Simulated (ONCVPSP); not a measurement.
# PBE ONCV dataset for Cr, fully relativistic all-electron reference.

- Element: chromium (Cr)
- Generator: ONCVPSP 4.0.1
- Type: optimised norm-conserving Vanderbilt (ONCV)
- Functional: PBE
- Relativity: fully relativistic
- Frozen core: [Ne]
- Valence charge: 14
- Reference configuration: 3s2 3p6 3d3 (charge +3)
- Partial waves: 3s: rc 0.95 bohr, ncon 4, nbas 6, qcut 7.5 1/bohr, 2 projectors, debl 0.7 Ha; 3p: rc 0.90 bohr, ncon 4, nbas 7, qcut 9.6 1/bohr, 1 projector; 3d: rc 1.20 bohr, ncon 5, nbas 10, qcut 13.9 1/bohr, 2 projectors, debl 0.4 Ha; f scattering state at 0.42 Ha: rc 1.10 bohr, ncon 4, nbas 8, qcut 10.1 1/bohr, 2 projectors, debl 1.1 Ha
- Local potential: polynomial inside 0.65 bohr (lpopt 5, dvloc0 -1 Ha)
- Core correction: none

Open shells are filled in proportion to 2j + 1.

All-electron outer shells of the reference configuration (PBE, scalar-relativistic, ld1.x):

```csv
shell,level (eV),outermost node (bohr),outermost maximum (bohr)
3s,-112.71,0.36,0.78
3p,-83.74,0.33,0.79
3d,-39.12,–,0.80
```

(1) Does the generator finish with these settings?

Results:

(1) No. ONCVPSP 4.0.1 stopped with "test_data: must have ncon+3 <= nbas <= ncon+5, l= 0": the input breaks a rule of the program on the basis size: nbas must lie between ncon + 3 and ncon + 5.

Time and hardware: the ONCVPSP run behind this lasted 0.01 s of wall time on one thread (processor not recorded).
